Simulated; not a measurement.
A set of 12 reactions (redistribution), with CCSD(T)/CBS values in kJ/mol:

| reaction | ΔE |
| --- | --- |
| `N=C([SiH3])BO` + `CC1N[SiH2]1` → `[SiH3]C1N[SiH2]1` + `CC(=N)BO` | -29.2 |
| `CC[CH2][AlH][F]` + `O[SiH3]` → `[F][AlH2]` + `CCC[SiH2]O` | -3.0 |
| `ClB(Br)Br` + `[SiH3]O[SiH](Br)O[SiH3]` → `BrB(Br)Br` + `[SiH3]O[SiH](Cl)O[SiH3]` | 3.1 |
| `C#C[Se]BF` + `CCC[TeH]` → `CC[Se]BF` + `C#CC[TeH]` | -23.3 |
| `CC(C)(C)O[Si]Cl` + `[SiH3][N]([SiH3])[Cu]` → `[SiH3]N([SiH3])[Si]Cl` + `CC(C)(C)[O][Cu]` | 55.2 |
| `C=C[SiH2]C=N` + `[F][Al]([SH])[O][SiH3]` → `C=C[SiH2]O[SiH3]` + `N=[CH][Al]([F])[SH]` | 37.3 |
| `COB(C)O[SiH3]` + `C[O][Sn][OH]` → `COB(C)OC` + `[OH][Sn][O][SiH3]` | -24.2 |
| `C=C[CH2][Ge]([CH3])([F])[O]C` + `CC[N](C)[GaH][Cl]` → `CC[N](C)[Ge]([CH3])([F])[O]C` + `C=C[CH2][GaH][Cl]` | 36.1 |
| `N[SiH](F)P` + `BO[SiH3]` → `[SiH3]OP` + `B[SiH](N)F` | 203.4 |
| `NC(=O)[SiH3]` + `BB1OCC1O` → `OC1COB1[SiH3]` + `BC(N)=O` | -32.9 |
| `C[N](C)[AlH][Cl]` + `C=[CH][GeH3]` → `C=[CH][AlH][Cl]` + `C[N](C)[GeH3]` | 75.3 |
| `O[Si](O)(O)[O][Al]([F])[Cl]` + `C[Si](C)(C)[GaH2]` → `C[Si](C)(C)[Al]([F])[Cl]` + `O[Si](O)(O)[O][GaH2]` | 58.1 |

Gas-phase electronic energies from the program, PBE0-D4/def2-TZVP geometries. CBS: MP2 limit from def2 TZ/QZ plus the TZ coupled-cluster correction, frozen cores. This one scheme is used for every species. Functionals use def2-TZVPP. B3LYP here is the variant with VWN-RPA as its local correlation; programs differ in this. def2 core potentials past Kr. For Br, Ga, Ge, Se, Sn, Te outer-core shells are correlated without core-valence functions, which leaves a few kJ/mol of doubt a bond. Scalar relativity is left out up to krypton. One conformer a species, not always the lowest. Close contacts that the SMILES don't draw, and that count in the energies: O···B 1.68 Å in `BC(N)=O`; Ga···O 2.20 Å in `O[Si](O)(O)[O][GaH2]`.

Problem. Give the mean, mean absolute and largest difference (level minus CCSD(T)/CBS, kJ/mol) for: PBE-D4, B3LYP-D4, ωB97X-V, ωB97M-V, B2PLYP, PBE, r2SCAN, B3LYP, HF/def2-TZVPP, MP2/def2-TZVPP, SCS-MP2/def2-TZVPP, CCSD/def2-TZVPP, CCSD(T)/def2-TZVPP, MP2/CBS(def2). (An estimate is asked.)

Solution. The calculation gave: 
| level | mean | mean absolute | largest |
| --- | --- | --- | --- |
| PBE-D4 | -2.7 | 4.8 | -14.0 |
| B3LYP-D4 | 0.6 | 2.2 | 5.8 |
| ωB97X-V | -1.7 | 2.6 | -7.9 |
| ωB97M-V | -1.3 | 2.4 | -7.0 |
| B2PLYP | 1.4 | 1.6 | 4.3 |
| PBE | -1.7 | 5.0 | -14.0 |
| r2SCAN | -0.7 | 3.5 | -8.3 |
| B3LYP | 2.3 | 3.4 | 7.0 |
| HF/def2-TZVPP | 4.1 | 8.0 | 27.6 |
| MP2/def2-TZVPP | 0.2 | 3.0 | 7.5 |
| SCS-MP2/def2-TZVPP | 0.6 | 1.8 | 8.6 |
| CCSD/def2-TZVPP | 0.4 | 1.5 | 4.8 |
| CCSD(T)/def2-TZVPP | -0.4 | 1.7 | -5.2 |
| MP2/CBS(def2) | 0.7 | 1.7 | 6.7 |

The largest T1 diagnostic in the set is 0.029, for `CC(C)(C)[O][Cu]` (customary mark 0.02).

CCSD(T)/CBS is a level of theory with its own doubt, and the functionals carry their triple-zeta basis error, so these figures describe this set and don't rank the functionals.

Wall-clock times of runs on species here (4 to 23 atoms): PBE-D4/def2-TZVPP single point (48 runs), 0.4 to 15 s each on 2 to 6 threads, plus one NVIDIA H100 GPU for 12 of the runs; B3LYP-D4/def2-TZVPP single point (48 runs), 0.45 to 23 s each on 2 to 6 threads, plus one NVIDIA H100 GPU for 12 of the runs; wB97X-V/def2-TZVPP single point (48 runs), 0.85 to 29 s each on 2 to 6 threads, plus one NVIDIA H100 GPU for 12 of the runs; wB97M-V/def2-TZVPP single point (48 runs), 1.1 to 38 s each on 2 to 6 threads, plus one NVIDIA H100 GPU for 12 of the runs; PBE0-D4/def2-TZVP relaxation (48 runs), 1.4 s to 2.1 min each on 2 to 6 threads, plus one NVIDIA H100 GPU for 13 of the runs; PBE0-D4/def2-TZVP vibrational analysis (32 runs), 3 s to 3.9 min each on 2 to 4 threads, plus one NVIDIA H100 GPU for 5 of the runs. They ran on various AMD EPYC, Arm Neoverse and Intel Xeon processors (where recorded). Some hosts and some GPUs were shared with other jobs. The program was a development build.
